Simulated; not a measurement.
One composition, many first guesses: CH8OSi2, drawn as OC[SiH2][SiH3]. Multiplicity 1 throughout.

Atoms are numbered as in this geometry, which each start damages in one way:

```xyz
12

O     -2.5534     0.3255     0.3224
C     -1.1950     0.5357     0.5878
Si    -0.1479    -0.5733    -0.4967
Si     2.0092    -0.2397    -0.0275
H     -2.7513     0.7963    -0.5290
H     -0.9188     1.5999     0.4161
H     -0.9914     0.2860     1.6494
H     -0.3967    -0.2537    -1.9101
H     -0.4938    -1.9791    -0.2402
H      2.2537    -0.5563     1.3874
H      2.8355    -1.1092    -0.8779
H      2.3501     1.1678    -0.2815
```
Charge 0, spin multiplicity 1.

Method: PBE0/def2-TZVP, restricted as run.

|  | start | first stationary point | final structure | point group | ΔE (kcal/mol) |
|---|---|---|---|---|---|
| A | H5 moved onto Si4 | very flat minimum | complex of H6Si2 + CH2O (closest contact C···H 3.2 Å), C=O.[SiH3][SiH3] | C1 | 20.5 |
| B | all coordinates scaled by 0.85 | minimum | same bonds | C1 | 0.0 |
| C | all coordinates scaled by 1.40 | minimum | same bonds | C1 | 0.0 |
| D | all coordinates scaled by 1.20 | minimum | same bonds | C1 | 0.0 |

ΔE is the electronic energy of the final structure above the lowest one found. Bonds are judged by distance (1.2 times the sum of covalent radii, 1.32 for bridging hydrogen, 1.5 where pieces are held stiffly; atoms across a flat four-ring of two O, N, S or halogen bridges, and doubly bridged s-block atoms, are not joined). These are local relaxations, not a global search.
A: Distances between the pieces and their soft modes are only loosely converged.
